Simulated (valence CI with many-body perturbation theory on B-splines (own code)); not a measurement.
**Sensitivity of CI+MBPT for Ba24+**

Calculated by relativistic CI+MBPT: four valence electrons over a frozen Dirac-Fock core [Ar] 3d10, radial functions for each j: 6 s, 6 p, 5 d, 3 f, 1 g, with the one-electron correlation potential Σ1, the two-electron term Σ2, the three-electron term Σ3, Breit, model QED; selected CI, second order for the rest, scaled by the run's own slope (own B-spline code, finite nucleus).

No measured levels were compared; by estimate levels hold to about 250 cm⁻¹ or 0.2 % of their energy and the worst to 1 %, as in measured heavy ions of charge 2 to 7; those with d or f electrons hold less well.

The reference run has the lowest level (4s^2 4p1/2^2) J=0 and an ionisation energy of 809.824 eV. Its largest variational space holds 10026 state functions.

Levels are named by their leading jj configuration (3d3/2^4 stands for four electrons in 3d with j = 3/2), which in mixed levels can hold well under half, so a name can repeat and another be missing. Letters in brackets count levels of one name in rising energy.

Changed runs:
A. size limit of the variational space 10000 → 1500; second order for the rest on → off
B. QED terms on → off; hole-hole ladder in Σ2 on → off
C. logarithmic knot step 0.27 → 0.33
D. size limit of the variational space 10000 → 300; second order for the rest on → off (bad on purpose)

Excitation energies of the reference run in cm⁻¹, and shifts in cm⁻¹:

```tsv
Level	Reference	A	B	C	D
(4s^2 4p1/2 4p3/2) J=1	143353	+339	-318	-0.5	+776
(4s^2 4p1/2 4p3/2) J=2	164840	+384	-295	-0.5	+1048
(4s^2 4p3/2^2) J=2	324548	+366	-577	-1.0	+1014
(4s^2 4p3/2^2) J=0	374683	+6.6	-488	-0.8	+47
(4s 4p1/2^2 4p3/2) J=2	571357	+516	+2511	-5.5	+836
(4s 4p1/2^2 4p3/2) J=1	648409	+554	+2508	-5.4	+1149
(4s 4p1/2 4p3/2^2) J=2 [a]	710952	+547	+2213	-5.8	+895
(4s 4p1/2 4p3/2^2) J=3	749404	+657	+2190	-5.8	+1225
(4s 4p1/2 4p3/2^2) J=0	793707	+62	+2294	-5.7	+196
(4s 4p1/2 4p3/2^2) J=1 [a]	811655	+557	+2244	-5.7	+1234
(4s 4p1/2 4p3/2^2) J=2 [b]	813141	+810	+1844	-5.2	+1702
(4s 4p1/2 4p3/2^2) J=1 [b]	857766	+715	+2425	-5.7	+1703
Ionisation energy (eV)	809.824	-0.00025	-0.049	-0.0015	-0.027
```

Timing: 5 timed runs behind this needed 24 to 31 s of wall time each (median 27 s), on one thread of Arm Neoverse V1. The hosts were shared, so the times are rough.
